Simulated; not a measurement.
Program: an electronic-structure code. Geometries: PBE0-D4/def2-TZVP. ΔE: electronic, gas phase. CCSD(T)/CBS is the MP2 limit (def2-TZVPP, def2-QZVPP) plus CCSD(T) − MP2 in def2-TZVPP, frozen cores. DFT in def2-TZVPP. For Ge outer-core shells are correlated without core-valence functions, which leaves a few kJ/mol of doubt a bond. Scalar relativity is left out up to krypton. One conformer a species, not always the lowest.

Consider the redistribution: `[CH3][GeH2][C]#CF` + `C=[N][AlH2]` → `C=[N][GeH2][CH3]` + `FC#[C][AlH2]`.

| level | ΔE (kcal/mol) |
| --- | --- |
| B2PLYP | 7.6 |
| MP2/def2-TZVPP | 7.2 |
| CCSD/def2-TZVPP | 7.4 |
| SCS-MP2/def2-QZVPP | 6.9 |

Question: What does CCSD(T)/CBS give? (Estimate.)

Answer: The calculation gave: +6.6 kcal/mol. The listed levels differ from it by 1.0, 0.6, 0.8, 0.3 kcal/mol.

Largest T1 diagnostic among the species: 0.015.

CCSD(T)/CBS has its own doubt, a few kJ/mol and more with outer-core shells, so smaller differences from it don't rank the levels.

Wall-clock times of runs on species here: PBE0-D4/def2-TZVP vibrational analysis (3 runs), 51 to 80 s each. They ran on 2 to 4 threads of Arm Neoverse V1 or Intel Xeon 6975P-C. Shared hosts; development build.
